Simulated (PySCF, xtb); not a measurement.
C2H6F2Si, SMILES C[Si](C)(F)F.

Coordinates come from a B3LYP-D3(BJ)/def2-SVP optimisation.

Calculation: C-PCM-PBE0/def2-SVP (PySCF 2.14.0).

The values are the electrostatic part of the solvation free energy, E(continuum) − E(gas) at the gas-phase geometry, in a cavity of scaled van der Waals radii (PySCF's table); cavitation and dispersion terms are not included. In vacuum the orbital gap is 10.39 eV. The dipole moment in vacuum is 2.52 D.

| solvent | ε | ΔG(elec) (kcal/mol) | dipole (D) | gap (eV) |
|---|---|---|---|---|
| water | 78.36 | -3.9 | 3.03 | 10.50 |
| dichloromethane | 8.93 | -3.5 | 2.97 | 10.49 |
| diethylether | 4.24 | ? | ? | ? |

### Question
What belongs in the gaps? (Estimate from the structure and the level; the computed values follow.)

### Answer

- diethylether, ΔG(elec) (kcal/mol): -3.0
- diethylether, dipole (D): 2.90
- diethylether, gap (eV): 10.48

For comparison, GFN2-xTB/ALPB(water) (xtb, at the GFN2-xTB geometry, all terms of that model) gives -1.4 kcal/mol.
